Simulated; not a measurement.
The numbers below are computed, except where a source is named.
The potassium ion K2+, 17 electrons, occupied as [He] 2s2 2p5.75 3s2 3p5 3d0.25 (fractional occupations, a model configuration). Level of theory: non-relativistic Kohn-Sham, PBEsol, spin-polarised, spherical densities, point nucleus; open shells are filled with parallel spins first (a radial shooting solver on a logarithmic mesh with Libxc functionals).

X-ray form factor f0, the Fourier transform of the density (f0(0) = 17):

sin(theta)/lambda (1/angstrom)  f0 (electrons)
0.05                                    16.710
0.1                                     15.901
0.15                                    14.732
0.2                                     13.393
0.25                                    12.058
0.3                                     10.842
0.4                                      8.960
0.5                                      7.754
0.6                                      6.965
0.8                                      5.813
1                                        4.754
1.25                                     3.572
1.5                                      2.689
2                                        1.738

The run behind this took 0.15 s of wall time on one thread (processor not recorded).
